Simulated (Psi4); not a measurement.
Li₂, charge +1, doublet, geometry from GFN2-xTB (such geometries of metal compounds can be far from the true shape) (a state made from the parent by changing its charge; the spin is typed, not shown lowest).

The Psi4 input:
```
memory 2 GB

molecule mol {
1 2
Li   -0.000000   -0.000000   -1.370322
Li    0.000000    0.000000    1.370322
}

set {
  basis def2-qzvpp
  reference uhf
}

energy('scf')
print_variables()
```

Q: What does this run give for the nuclear repulsion energy, number of basis functions?

A: 
The nuclear repulsion energy comes out as 1.7378 Eh. The number of basis functions is 70.

Both are fixed by the input: the first by the nuclear charges and positions, the second by the elements and the basis set. Neither depends on the state on which the SCF converges.
